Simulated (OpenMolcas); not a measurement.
# Ions of charge +2 along the 3d row with 6 cyanide (C-bound) ligands in octahedral coordination

```yaml
Program: OpenMolcas 26.06
Method: SS-CASPT2, IPEA 0.25 Eh, imaginary shift 0.1 Eh
Spin-orbit_coupling: state interaction with AMFI integrals over the reference wave functions
```

The d shell is active; CASPT2 correlates the ligand valence shells and the outer metal core. Anionic complexes are neutralised by point charges behind the ligands. Distances were set from a Shannon-type radius of the metal (high-spin where two are listed, low-spin for CN, NH3 and NCH) plus a fixed donor radius (CN 1.38 Å). Ligand basis ANO-RCC-VDZP, DKH2 Hamiltonian. States (labels of O, the rotations of Oh). Energies in cm-1 above the lowest state or level, χT in cm3 K/mol; under a threefold ground state the first gap can be a small split of the lowest multiplet, not the spin-orbit step; 10Dq is the gap between the two states. Spin-only χT is S(S+1) / 2 for the spin of the ground state.

| Ion | Shell | R (Å) | Metal basis | Outer charge (e at Å behind ligand) | Ground state | First state of that spin | 10Dq | First gap with spin-orbit (degeneracies) | χT at 300 K | First state of another spin | Spin-only χT |
| --- | --- | --- | --- | --- | --- | --- | --- | --- | --- | --- | --- |
| Ti2+ | 3d2 | 2.24 | ANO-RCC-VTZP | 0.67 at 2.6 | 3T1 | 3T2 23640 |  | 1 (2, 3) | 1.105 | 1T2 4750 | 1.000 |
| V2+ | 3d3 | 2.17 | ANO-RCC-VDZP | 0.67 at 2.4 | 4A2 | 4T2 23960 |  | 8380 (4, 4) | 1.868 | 2E 8380 | 1.875 |
| Mn2+ | 3d5 | 2.05 | ANO-RCC-VDZP | 0.67 at 3.2 | 2T2 | 2A2 18510 |  | 500 (2, 4) | 0.985 | 6A1 10190 | 0.375 |
| Fe2+ | 3d6 | 1.99 | ANO-RCC-VTZP | 0.67 at 3.2 | 1A1 | 1T1 22920 |  | 19610 (1, 2) | 0.036 | 3T1 19770 | 0.000 |
| Co2+ | 3d7 | 2.03 | ANO-RCC-VDZP | 0.67 at 2.6 | 2E | 2T1 17830 |  | 4210 (4, 2) | 0.456 | 4T1 4700 | 0.375 |
| Ni2+ | 3d8 | 2.07 | ANO-RCC-VTZP | 0.67 at 2.8 | 3A2 | 3T2 17080 |  | 11080 (3, 2) | 1.166 | 1E 11150 | 1.000 |
| Cu2+ | 3d9 | 2.11 | ANO-RCC-VTZP | 0.67 at 3.2 | 2E | 2T2 14900 | 14902 | 14170 (4, 2) | 0.468 |  | 0.375 |

The rows also differ in their metal basis and outer charges, so part of each step comes from that.

Below the highest spin of the shell: Mn2+, Fe2+, Co2+. χT departs most from the spin-only value for Mn2+, by +0.610 cm3 K/mol.

Roots that are degenerate in the reference are averaged as groups; the widest CASPT2 spread within a group is 1200 cm-1 (the 3-fold group of multiplicity 3 near 17100 cm-1 above the lowest state of its run, Ni2+). Shifts and gaps below about the spread of the groups concerned are not significant. Over all roots computed the reference weight is 0.55 to 0.57 in Ti2+, 0.55 to 0.57 in V2+, 0.55 to 0.56 in Mn2+, 0.54 to 0.56 in Fe2+, 0.56 to 0.57 in Co2+, 0.55 to 0.56 in Ni2+, 0.56 in Cu2+; a low but even weight reflects the number of correlated electrons. Ligand-to-metal charge-transfer states are missing. No π* orbital is active, which lowers the field, and the bond length is a model value, so 10Dq can be off either way by tens of per cent, and charge-transfer states below the high d-d states are missing. An orbital triplet at a regular site is open to Jahn-Teller coupling, which can distort the site and quench the lowest spin-orbit gaps and is left out (holds for Ti2+; Mn2+). With cyanide B can be far above the real value (holds for Ti2+; V2+; Mn2+; Fe2+; Co2+; Ni2+). With no ligand orbital active B as a rule stays too high, so bands that hang on it stand too high and its fall with covalency is understated (holds for Ti2+; V2+; Mn2+; Fe2+; Co2+; Ni2+). With one d shell and no ligand orbital active, 10Dq can be off by tens of per cent for divalent 3d ions, low with halides held by bare charges and at times high in hosts (holds for Ti2+; V2+; Mn2+; Fe2+). These CASPT2 states fit no ligand-field parameters well, so their order and spin gaps are uncertain (holds for Mn2+; Fe2+; Co2+; Ni2+). A single d shell leaves out the double-shell effect, which counts most for late 3d ions, where the CASPT2 field can be off either way by tens of per cent (holds for Fe2+; Co2+; Ni2+; Cu2+). An orbital doublet at a regular site is open to a Jahn-Teller distortion, which this geometry leaves out (holds for Co2+; Cu2+). With one d shell and no ligand orbital active, 10Dq can be off by tens of per cent for divalent 3d ions, low with halides held by bare charges and at times high in hosts, and the orbital part of g and χT goes as 1/10Dq (holds for Co2+; Ni2+; Cu2+). Free-ion shares, where given, are those of the reference states; single-state CASPT2 does not remix them (holds for Ni2+; Cu2+). No measured value stands beside these numbers; the geometry was imposed, not optimised, and the real ion may take another.

Timing: 7 timed runs behind this (inputs of 13 atoms) took 78 s to 54 min of wall time each (median 10 min), on one thread of various Arm Neoverse and Intel Xeon processors. Launch command of the longest: `OMP_NUM_THREADS=1 MOLCAS_MEM=3686 MOLCAS_PROJECT=a pymolcas a.inp > a.log`. The machines were shared with other jobs, which can slow a run.
